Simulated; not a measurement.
Input:

```yaml
crystal:
  periodic: [false, false, false]
  atoms:
    - { symbol: B, position_ang: [0.0, 0.0, 0.0] }
    - { symbol: O, position_ang: [0.0, 0.0, 1.76] }
    - { symbol: H, position_ang: [-0.9095, -0.2814, 2.0971] }
    - { symbol: Cl, position_ang: [1.6108, 0.0, -0.93] }
    - { symbol: O, position_ang: [-1.2211, 0.0, -0.705] }
    - { symbol: H, position_ang: [-1.7308, -0.8467, -0.4965] }
    - { symbol: S, position_ang: [0.4671, 2.0251, 0.6906] }
    - { symbol: H, position_ang: [1.5159, 1.9729, 1.6165] }
    - { symbol: H, position_ang: [0.2517, 1.0912, 1.6867] }
basis:
  gaussian: { orbitals: def2-SVP }
hamiltonian:
  xc: blyp
relax:
  f_tol: 0.15
  max_steps: 25
  restrain:
    - { distance: [0, 6], at: 3.09, k: 30.0 }
    - { distance: [8, 1], at: 2.21, k: 30.0 }
    - { distance: [0, 1], at: 1.41, k: 30.0 }
    - { distance: [8, 6], at: 1.4, k: 30.0 }
```

Launched with:

```bash
$ dft run input.yaml --threads 2 --pin off --max-ram 3072MiB --backend cpu --events-out ev --progress --plain --runs-dir out
```

Hardware: 2 threads of Arm Neoverse V2, with other jobs on the host.

Question: Roughly how long does this run take, and how much memory?

Answer: 23 s, with a peak of 0.15 GiB, for 14 ionic steps.
